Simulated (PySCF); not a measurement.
# Spin states and ions at one geometry of Lr2N2

PySCF 2.14.0, RKS PBE0, Lr Stuttgart RSC 1997 with ECP60, N def2-SVP; non-relativistic Hamiltonian with scalar-relativistic core potentials where named; density fitting; no spin-orbit coupling; singlets restricted, open shells unrestricted. The geometry is relaxed for charge 0, singlet, vacuum:

```xyz
4

Lr    0.0000    0.0000    1.4699
Lr    0.0000    0.0000   -1.4699
N     1.3763    0.0000    0.0000
N    -1.3763    0.0000    0.0000
```

Energies count from the relaxed state; an electron taken off or put on is at rest in vacuum. Charges and spins are Mulliken's.

| state | energy (eV) | spin squared | charge on Lr1 (e) | spin on Lr1 (e) | dipole about the centre of mass (D) |
| --- | --- | --- | --- | --- | --- |
| charge 0, singlet, vacuum | 0.00 | 0.00 | 0.57 | 0.00 | 0.00 |
| charge +1, doublet, vacuum | 6.06 | 0.79 | 1.03 | -0.05 | 0.00 |
| charge -1, doublet, vacuum | -0.90 | 0.76 | 0.06 | 0.55 | 0.00 |

Question: What does the state charge 0, triplet, vacuum give?

Answer: energy (eV) 0.80, spin squared 2.03, charge on Lr1 (e) 0.53, spin on Lr1 (e) 0.50, dipole about the centre of mass (D) 0.00.

With an electron taken off (doublet) the charges change, summed by element, by Lr +0.92 e, N +0.08 e. The vertical ionisation energy is 6.06 eV, against −ε(HOMO) = 4.52 eV of the relaxed state. The level lies 1.5 eV too high, as is usual for semilocal functionals and global hybrids, which keep a self-interaction error.

With an electron put on (doublet) the charges change, summed by element, by Lr -1.02 e, N +0.02 e. The vertical electron affinity is 0.90 eV, against −ε(LUMO) = 2.12 eV of the relaxed state. The basis has no diffuse functions, which an added electron needs. The added electron's level lies above zero.

Open shells may have lower solutions than those found.

Time and hardware: 5 timed runs behind this (inputs of 4 atoms) needed 8.4 to 62 s of wall time each (median 8.9 s), on 4 threads of AMD EPYC 9R45 (Zen 5). The hosts were shared with other jobs, which can slow a run.
